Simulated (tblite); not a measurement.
Problem. Give a GFN2-xTB geometry of `[SiH2]([C@@](C(C)=O)(C)C#C)C`.

Solution. 
```
atom  x, y, z in Å
C1    -1.377    2.645    0.480
C2    -0.863    1.563    0.448
C3    -0.220    0.272    0.467
C4     0.146   -0.115    1.904
Si5    1.398    0.384   -0.612
C6     2.295   -1.281   -0.585
C7    -1.039   -0.803   -0.189
C8    -2.051   -0.333   -1.201
O9    -0.862   -1.976    0.051
H10   -1.834    3.589    0.501
H11    0.523   -1.134    1.922
H12    0.898    0.557    2.310
H13   -0.738   -0.066    2.540
H14    2.198    1.460   -0.015
H15    0.993    0.765   -1.972
H16    2.811   -1.442    0.358
H17    3.036   -1.335   -1.376
H18    1.597   -2.102   -0.722
H19   -1.615    0.419   -1.855
H20   -2.419   -1.176   -1.782
H21   -2.885    0.128   -0.674
```

Any rigid rotation of these coordinates is as good. Atoms count from 1 in this order. Of the pairs four or more bonds apart, O9···H11 is among the closest relative to their van der Waals radii: 2.48 Å, 91 % of the sum of Bondi's values. The C–Si distances run from 1.892 Å (Si5–C6, drawn single) to 1.948 Å (C3–Si5, drawn single), a spread of 0.056 Å. The 5 C–C bonds span 1.198 Å (C1≡C2, drawn triple) to 1.532 Å (C3–C4, drawn single), a spread of 0.334 Å. Si5 (SiH2 silicon) is distorted tetrahedral (angles from 105.6° to 112.4°).

Bonds between heavy atoms (Å): C1≡C2 1.198, C2–C3 1.442, C3–C4 1.532, C3–Si5 1.948, Si5–C6 1.892, C3–C7 1.503, C7–C8 1.507, C7=O9 1.211.

Computed geometry: GFN2-xTB, gas phase.

Point group: C1 (no symmetry element, even within 0.4 Å). Its GFN2-xTB frequencies are all real (lowest 52 cm⁻¹). The numbers are those of one conformer (C2–C3–Si5–C6 179°, C2–C3–C7–C8 24°).

Wall-clock times with 21 atoms in the input: GFN2-xTB geometry optimisation, 1.3 s; GFN2-xTB harmonic vibrations run, 1.5 s. They ran on one thread of Arm Neoverse N1. The times give a sense of scale, and aren't a controlled comparison. The hosts were shared, so the times are rough.
